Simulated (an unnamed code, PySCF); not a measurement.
Energy difference R1 + R2 → P1, each structure at its B3LYP-D3(BJ)/def2-TZVP stationary point, reached from a drawn start (curvature not checked).
R1: Cl4Ti (SMILES [Cl][Ti]([Cl])([Cl])[Cl]), charge 0, multiplicity 1.
R2: NH3 (SMILES N), charge 0, multiplicity 1.
P1, Cl4H3NTi (SMILES N.[Cl][Ti]([Cl])([Cl])[Cl]) (charge 0, multiplicity 1):
```xyz
9

Ti    -0.58664     0.57522    -0.57297
Cl     0.63245     2.19327     0.34604
Cl     0.33524    -0.63998    -2.19243
Cl    -1.88314     1.84482    -1.83808
Cl    -2.18291    -0.36227     0.66050
N      0.76494    -0.74948     0.74659
H      0.52629    -1.72914     0.62959
H      1.74037    -0.62512     0.49476
H      0.65350    -0.50722     1.72599
```

P less R. No zero-point or thermal terms; no spin–orbit coupling. One arrangement of each flexible species, with no search for the lowest. No counterpoise correction.

Frozen-core correlation throughout.

Run with the unnamed code (Gaussian orbitals); PySCF for the D3/D4 terms. No computed number here is a measurement.

```json
[
 {"level": "BLYP/def2-TZVPPD", "reaction energy (kcal/mol)": "-9.85"},
 {"level": "revPBE-D4/def2-TZVPPD", "reaction energy (kcal/mol)": "-17.13"},
 {"level": "r2SCAN-D3(BJ)/def2-TZVPPD", "reaction energy (kcal/mol)": "-18.37"},
 {"level": "r2SCAN-D4/def2-TZVPPD", "reaction energy (kcal/mol)": "-18.20"},
 {"level": "BHLYP/def2-TZVPPD", "reaction energy (kcal/mol)": "-15.24"},
 {"level": "CAM-B3LYP-D4/def2-TZVPPD", "reaction energy (kcal/mol)": "-17.58"},
 {"level": "MP2/def2-TZVPPD", "reaction energy (kcal/mol)": "(withheld)"},
 {"level": "MP2/def2-QZVPPD", "reaction energy (kcal/mol)": "(withheld)"},
 {"level": "CCSD(T)/def2-SVPD", "reaction energy (kcal/mol)": "(withheld)"}
]
```

Fill in the missing entries.


- MP2/def2-TZVPPD, reaction energy (kcal/mol): -18.24
- MP2/def2-QZVPPD, reaction energy (kcal/mol): -17.72
- CCSD(T)/def2-SVPD, reaction energy (kcal/mol): -22.07

The unnamed code is an electronic-structure program.
